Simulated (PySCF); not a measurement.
## Fm (fermium, neutral) across methods

[Rn] 5f13 7s1, high-spin 3F determinant (an excited configuration). Calculation: PySCF 2.14, in cc-pVDZ-X2C (9s8p6d4f1g, 100 functions); the spin-free X2C one-electron Hamiltonian (Gaussian nucleus).

```json
{"method": "PBE", "E (hartree)": "-34729.50", "mean ε 7s α (eV)": "-3.167", "mean ε 5f α (eV)": "-0.085", "mean ε 5f β (eV)": "0.547", "Σ⟨r²⟩ (bohr²)": "80.70", "⟨S²⟩": "2.001"}
{"method": "PBE0", "E (hartree)": "-34728.21", "mean ε 7s α (eV)": "-3.868", "mean ε 5f α (eV)": "-2.540", "mean ε 5f β (eV)": "-2.028", "Σ⟨r²⟩ (bohr²)": "83.06", "⟨S²⟩": "2.130"}
{"method": "r2SCAN", "E (hartree)": "-34727.92", "mean ε 7s α (eV)": "-3.250", "mean ε 5f α (eV)": "-0.053", "mean ε 5f β (eV)": "0.626", "Σ⟨r²⟩ (bohr²)": "81.06", "⟨S²⟩": "2.008"}
{"method": "UHF", "E (hartree)": "-34717.97831", "mean ε 7s α (eV)": "-4.523", "mean ε 5f α (eV)": "-6.805", "mean ε 5f β (eV)": "-5.866", "Σ⟨r²⟩ (bohr²)": "83.72", "⟨S²⟩": "2.010"}
```

(1) Estimate the same row for LDA.

Spin-orbit coupling, absent here, splits the open shell strongly. ⟨S²⟩ = 2.13 against 2.00 shows spin contamination.

The highest occupied level is positive at PBE, r2SCAN, LDA: only the finite basis holds that electron, which in a density functional comes from self-interaction.

Results:

(1) E (hartree) = -34709.38; mean ε 7s α (eV) = -3.391; mean ε 5f α (eV) = -0.336; mean ε 5f β (eV) = 0.296; Σ⟨r²⟩ (bohr²) = 80.21; ⟨S²⟩ = 2.003.
